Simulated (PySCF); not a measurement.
Cf⁸⁰⁺ (californium, charge +80): Hartree-Fock from Schrödinger to Dirac-Coulomb

Occupied: 1s1/2, 2s1/2, 2p1/2, 2p3/2, 3s1/2, 3p1/2, 3p3/2. Hartree-Fock calculated with PySCF 2.14 in an even-tempered Gaussian basis (19 s from 15 bohr⁻², ratio 2.3; 17 p from 17 bohr⁻², ratio 2.3), Gaussian nucleus throughout. NR is non-relativistic, sf-X2C the spin-free one-electron X2C Hamiltonian, X2C adds the bare one-electron spin-orbit term, X2C-SNSO screens it by Boettger's factors, DC is four-component Dirac-Coulomb, and the Gaunt term is added at first order (total energies over the DC spinors, levels after relaxing the spinors in that mean field). QED terms are absent. Levels marked empty are virtual spinors of this ion; the basis has s and p functions only, so 3d, which can lie below the n = 4 levels, is absent.

```json
{"Hamiltonian": "NR", "E (hartree)": "-21768.2653", "E − E(DC) (hartree)": "3083.8008", "CPU seconds": "0.64"}
{"Hamiltonian": "sf-X2C", "E (hartree)": "-24705.5761", "E − E(DC) (hartree)": "146.4901", "CPU seconds": "0.45"}
{"Hamiltonian": "X2C", "E (hartree)": "-24838.4964", "E − E(DC) (hartree)": "13.5698", "CPU seconds": "0.46"}
{"Hamiltonian": "X2C-SNSO", "E (hartree)": "-24832.2176", "E − E(DC) (hartree)": "19.8485", "CPU seconds": "0.46"}
{"Hamiltonian": "DC", "E (hartree)": "-24852.0662", "E − E(DC) (hartree)": "0.0000", "CPU seconds": "29"}
{"Hamiltonian": "DC+Gaunt", "E (hartree)": "-24808.1312", "E − E(DC) (hartree)": "43.9350", "CPU seconds": "45"}
```

```csv
level (eV),NR,sf-X2C,X2C,X2C-SNSO,DC,DC+Gaunt
1s1/2,-122346.3,-143179.8,-143063.9,-143069.4,-143319.6,-142660.7
2s1/2,-27246.3,-33328.7,-33294.2,-33295.8,-33339.3,-33256.5
2p1/2,-26674.9,-28459.7,-32572.7,-32456.1,-32497.1,-32364.2
2p3/2,-26674.9,-28459.7,-27088.9,-27114.7,-27142.5,-27064.3
3s1/2,-11214.3,-13085.4,-13075.3,-13075.7,-13086.6,-13065.8
3p1/2,-10965.0,-11675.9,-12763.4,-12733.4,-12744.5,-12711.3
3p3/2,-10965.0,-11675.9,-11299.7,-11306.8,-11313.5,-11293.1
4s1/2 (empty),-5953.1,-6710.4,-6707.8,-6707.9,-6711.8,-6703.6
4p1/2 (empty),-5850.7,-6172.3,-6585.5,-6574.2,-6578.5,-6565.8
4p3/2 (empty),-5850.7,-6172.3,-6027.8,-6030.6,-6032.9,-6025.0
```

```csv
interval (eV),sf-X2C,X2C,X2C-SNSO,DC,DC+Gaunt
2p3/2 − 2p1/2,-4.950e-11,5484,5341,5355,5300
3p3/2 − 3p1/2,3.094e-12,1464,1427,1431,1418
4p3/2 − 4p1/2,4.122e-10,557.7,543.7,545.6,540.8
```

Weight of the small component: 1s1/2 0.148, 2s1/2 0.0358, 2p1/2 0.0359, 2p3/2 0.0297, 3s1/2 0.0137, 3p1/2 0.0136, 3p3/2 0.0120, 4s1/2 0.00685, 4p1/2 0.00682, 4p3/2 0.00615.

Koopmans' value for the highest occupied level at DC+Gaunt: 11293.1 eV, against an ionisation energy of 11300 ± 150 eV (theoretical estimate listed by NIST; NIST Atomic Spectra Database, ionization energies); the former lacks relaxation, correlation, QED and recoil.

The whole ladder took 83 s of wall time on 1 thread of Intel(R) Xeon(R) 6975P-C (shared host), launched as `OMP_NUM_THREADS=1 python relrun2.py TASK.json OUT` (a driver that calls PySCF for each Hamiltonian).

Dirac-Coulomb iterations, started from the X2C spinors:

```
with_ssss True, with_gaunt False, with_breit False
light speed = 137.03599967994
init E= -24558.0186249956
cycle= 1 E= -24852.053418756  delta_E= -294  |g|= 8.98  |ddm|= 0.322
cycle= 2 E= -24852.066143556  delta_E= -0.0127  |g|= 0.138  |ddm|= 0.0213
cycle= 3 E= -24852.0661570437  delta_E= -1.35e-05  |g|= 0.00377  |ddm|= 0.00106
cycle= 4 E= -24852.0661570557  delta_E= -1.2e-08  |g|= 2.69e-05  |ddm|= 2.85e-05
```
